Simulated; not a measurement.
A set of 12 reactions (substitution), with CCSD(T)/CBS values in kJ/mol:

```json
{"reaction": "`[SiH3]OCS[SiH3]` + `C=N` → `C=NCO[SiH3]` + `[SiH3]S`", "ΔE": "-17.7"}
{"reaction": "`BCN[SiH2]C` + H–F → `C[SiH2]NCF` + BH₃", "ΔE": "56.4"}
{"reaction": "`NCC[SiH2]F` + H₂Te → `F[SiH2]C[TeH]` + CH₃NH₂", "ΔE": "-11.6"}
{"reaction": "`BrCI` + HCl → `ClCBr` + HI", "ΔE": "21.4"}
{"reaction": "`CO[SiH2][AlH][CH3]` + `[OH][Mg][SH]` → `C[S][Mg][OH]` + `CO[SiH2][AlH2]`", "ΔE": "74.4"}
{"reaction": "`C[S][Ge][SH]` + `C[AsH][SiH3]` → `C[As](C)[SiH3]` + `[SH][Ge][SH]`", "ΔE": "-25.4"}
{"reaction": "`C=C[SiH2]C(=O)S` + H₂Se → `O=C(S)[SeH]` + `C=C[SiH3]`", "ΔE": "17.2"}
{"reaction": "`O=CN[SiH3]` + `OCS` → `O=COCS` + `N[SiH3]`", "ΔE": "3.6"}
{"reaction": "`CCC(CC)C(C)C` + `N[SiH3]` → `CCN[SiH3]` + `CCCC(C)C`", "ΔE": "28.9"}
{"reaction": "`CBCCO` + `[Na][SH]` → `C[S][Na]` + `BCCO`", "ΔE": "92.3"}
{"reaction": "`FC([SiH3])CBr` + HBr → `BrCBr` + `FC[SiH3]`", "ΔE": "43.0"}
{"reaction": "`C[CH](C)[Al]([CH3])[Br]` + `CN[SiH2]Cl` → `CC(C)N(C)[SiH2]Cl` + `[CH3][AlH][Br]`", "ΔE": "36.0"}
```

Calculated with an electronic-structure code (gas phase, PBE0-D4/def2-TZVP geometries, no zero-point term in ΔE). CCSD(T)/CBS adds triple-zeta CCSD(T) − MP2 to the extrapolated MP2 energy (def2 sets, frozen cores). This one scheme is used for every species. Functionals use def2-TZVPP. B3LYP here is the variant with VWN-RPA as its local correlation; programs differ in this. def2 core potentials past Kr. For As, Br, Ge, I, Mg, Na, Se, Te outer-core shells are correlated without core-valence functions, which leaves a few kJ/mol of doubt a bond. Scalar relativity is left out up to krypton. Each species was taken in one conformer, which may not be the lowest.

Give the mean, mean absolute and largest difference (level minus CCSD(T)/CBS, kJ/mol) for: r2SCAN-D4, B3LYP-D4, ωB97M-V, PBE, r2SCAN, B3LYP, SCS-MP2/def2-TZVPP, CCSD/def2-TZVPP, CCSD(T)/def2-TZVPP, HF/def2-QZVPP, MP2/def2-QZVPP, SCS-MP2/def2-QZVPP, HF/CBS(def2), MP2/CBS(def2). (Estimate.)

The program gave:
```csv
level,mean,mean absolute,largest
r2SCAN-D4,-1.0,4.7,-8.5
B3LYP-D4,-3.0,4.0,-11.5
ωB97M-V,-0.8,3.2,-8.8
PBE,-2.8,6.4,-16.6
r2SCAN,-1.5,5.3,-9.1
B3LYP,-4.8,8.1,-21.8
SCS-MP2/def2-TZVPP,-3.3,3.6,-9.7
CCSD/def2-TZVPP,-1.6,3.4,-8.4
CCSD(T)/def2-TZVPP,-1.3,2.6,-7.0
HF/def2-QZVPP,-7.1,10.0,-29.2
MP2/def2-QZVPP,0.1,2.5,-5.6
SCS-MP2/def2-QZVPP,-2.4,2.6,-5.1
HF/CBS(def2),-7.1,10.0,-29.1
MP2/CBS(def2),0.7,3.2,7.7
```

The largest T1 diagnostic in the set is 0.016, for `C=C[SiH2]C(=O)S` (customary mark 0.02).

CCSD(T)/CBS is a level of theory with its own doubt, and the functionals carry their triple-zeta basis error, so these figures describe this set and don't rank the functionals.

Wall-clock times of runs on species here (2 to 26 atoms): PBE0-D4/def2-TZVPP single point (47 runs), 0.15 to 12 s each on 2 to 6 threads, plus one NVIDIA H100 GPU for 4 of the runs; B97M-V/def2-TZVPP single point (36 runs), 0.45 to 21 s each on 2 to 4 threads, plus one NVIDIA H100 GPU for 2 of the runs; PBE0-D4/def2-TZVP relaxation (47 runs), 0.65 s to 2.6 min each on 2 to 6 threads, plus one NVIDIA H100 GPU for 6 of the runs; PBE0-D4/def2-TZVP vibrational analysis (35 runs), 1.2 s to 5 min each on 2 to 4 threads, plus one NVIDIA H100 GPU for one of the runs. They ran on various AMD EPYC, Arm Neoverse and Intel Xeon processors (where recorded). Some hosts and some GPUs were shared, so the times are rough. The program was a development build.
